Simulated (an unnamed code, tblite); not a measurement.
Removing and adding an electron: Cu(acac)(CNMe) (C₇H₁₀CuNO₂). The state is a singlet with charge 0. Geometry: r2SCAN-D4/def2-SVP. The unnamed code, gas phase; energy differences of separate SCF runs; the oxidised species was run as a doublet alone; the reduced species was run as a doublet alone.

```xyz
21

Cu    0.810    0.229    0.477
O     0.094    0.798   -1.242
C    -1.011    0.396   -1.723
C    -1.373    0.967   -3.075
C    -1.897   -0.516   -1.107
C    -1.689   -1.126    0.149
C    -2.729   -2.087    0.677
O    -0.683   -0.946    0.905
H    -2.331    0.593   -3.460
H    -1.412    2.065   -3.002
H    -0.571    0.728   -3.792
H    -2.813   -0.768   -1.644
H    -3.595   -2.196    0.011
H    -3.068   -1.742    1.667
H    -2.262   -3.073    0.831
C     2.310    0.637    1.353
N     3.304    0.904    1.931
C     4.487    1.219    2.621
H     4.505    0.722    3.605
H     4.560    2.307    2.775
H     5.364    0.888    2.044
```

The xTB rows come from tblite. HOMO above LUMO, or a gap near zero within one spin, warns that the state may not be the lowest or that an electron is smeared out.

| level | −HOMO (eV) | vertical IE (eV) | −LUMO (eV) | vertical EA (eV) | HOMO–LUMO gap (eV) | IE − EA (eV) | remarks |
| --- | --- | --- | --- | --- | --- | --- | --- |
| GFN2-xTB | 9.09 | 11.86 | 6.62 | 4.16 | 2.47 | 7.70 | – |
| PBE-D4/def2-TZVP | 4.48 | 7.07 | 1.52 | -0.61 | 2.96 | 7.68 | HOMO above zero (-1 doublet), gap within one spin near zero (-1 doublet) |
| r2SCANh-D4/def2-TZVP | 5.14 | 7.20 | 0.98 | -0.78 | 4.17 | 7.98 | HOMO above zero (-1 doublet) |

Problem. Estimate the rows for GFN1-xTB, PBE0-D4/def2-TZVP.

Solution. 
| level | −HOMO (eV) | vertical IE (eV) | −LUMO (eV) | vertical EA (eV) | HOMO–LUMO gap (eV) | IE − EA (eV) | remarks |
| --- | --- | --- | --- | --- | --- | --- | --- |
| GFN1-xTB | 9.85 | 12.28 | 7.35 | 4.93 | 2.50 | 7.35 | – |
| PBE0-D4/def2-TZVP | 5.81 | 7.31 | 0.52 | -0.89 | 5.29 | 8.20 | HOMO above zero (-1 doublet) |

   A HOMO above zero means that the electron is unbound at that level or that self-interaction error raises the level; the energy of removing that electron tells which. Raw xTB energy differences between charge states are shifted by several eV; the methods need an empirical correction for them. Sets without diffuse functions give affinities that are too small. A negative affinity means that the extra electron isn't bound; its size then hangs on the basis.

Wall time of the runs with 21 atoms in the input: PBE-D4/def2-TZVP single point in the unnamed code (3 runs), 6.5 to 14 s each on 4 threads; r2SCANh-D4/def2-TZVP single point in the unnamed code (3 runs), 23 to 36 s each on 4 threads; PBE0-D4/def2-TZVP single point in the unnamed code (3 runs), 13 to 48 s each on 4 threads. They ran on Intel Xeon at 2.6 GHz. Each time covers all that its run computed. The hosts were shared, so the times are rough. The unnamed code was a development build.
